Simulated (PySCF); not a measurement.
C₅H₄F₄O₂.
Numbering: `[F:1][C@@H:2]1[CH:3]=[C:4]([O:5][C:6]([F:7])([F:8])[F:9])[O:10][CH2:11]1` (hydrogens: H12 on C2; H13 on C3; H14, H15 on C11)

Structure optimised with GFN2-xTB, isolated species.

Q: What internal coordinates does the optimisation give?

A: 
```tsv
bond	length (Å)	order
F1–C2	1.386	single
C2–C3	1.497	single
C3=C4	1.330	double
C4–O5	1.369	single
O5–C6	1.336	single
C6–F7, C6–F8, C6–F9	1.332	single
C4–O10	1.348	single
O10–C11	1.427	single
C2–C11	1.541	single
C2–H12	1.095	single
C3–H13	1.068	single
C11–H14	1.092	single
C11–H15	1.092	single
```

Bonds in one row agree within 0.01 Å and their mean is given. Orders are formal, as drawn. A selection of angles:
```tsv
angle	degrees
F1–C2–C3	111.6
F1–C2–C11	110.1
F1–C2–H12	104.9
C3–C2–C11	102.0
C3–C2–H12	114.5
C11–C2–H12	113.9
C2–C3–C4	107.4
C2–C3–H13	124.9
C4–C3–H13	127.5
C3–C4–O5	126.4
C3–C4–O10	116.3
O5–C4–O10	117.3
C4–O5–C6	118.1
O5–C6–F7	108.0
O5–C6–F8	113.6
F7–C6–F8	107.1
C4–O10–C11	107.1
O10–C11–H14	108.1
O10–C11–H15	108.5
C2–C11–O10	107.0
C2–C11–H14	112.6
C2–C11–H15	110.8
H14–C11–H15	109.8
```

Torsions: F1–C2–C3–C4 -113° (anticlinal); C2–C3–C4–O5 179° (antiperiplanar); C3–C4–O5–C6 175° (antiperiplanar); C4–O5–C6–F7 -179° (antiperiplanar); C3–C4–O10–C11 0° (synperiplanar); C4–O10–C11–C2 3° (synperiplanar); F1–C2–C11–O10 114° (anticlinal).

The 3 C–C bonds span 1.330 Å (C3=C4, drawn double) to 1.541 Å (C2–C11, drawn single), a spread of 0.211 Å. O5 (ether oxygen) is bent (angle 118.1°). Of the pairs four or more bonds apart, F9···O10 is among the closest relative to their van der Waals radii: 2.68 Å, 90 % of the sum of Bondi's values. The 5-membered ring C2–C3–C4–O10–C11 has internal angles of 102.0° to 116.3°; it is almost planar, 0.02 Å rms from its mean plane, widest ring torsion 4°. The C–O distances run from 1.336 Å (O5–C6, drawn single) to 1.427 Å (O10–C11, drawn single), a spread of 0.091 Å. The C–F distances run from 1.327 Å (C6–F7, drawn single) to 1.386 Å (F1–C2, drawn single), a spread of 0.059 Å.

Point group: C1 (no symmetry element, even within 0.4 Å). No GFN2-xTB frequencies stand behind this structure, so it isn't proved a minimum. The numbers are those of one conformer.

The numbers are calculated, not measured.

Cost: the PBE0/pcSseg-1 NMR shielding run behind this (15 atoms in its input) needed 53 s of wall time on one thread (processor not recorded).
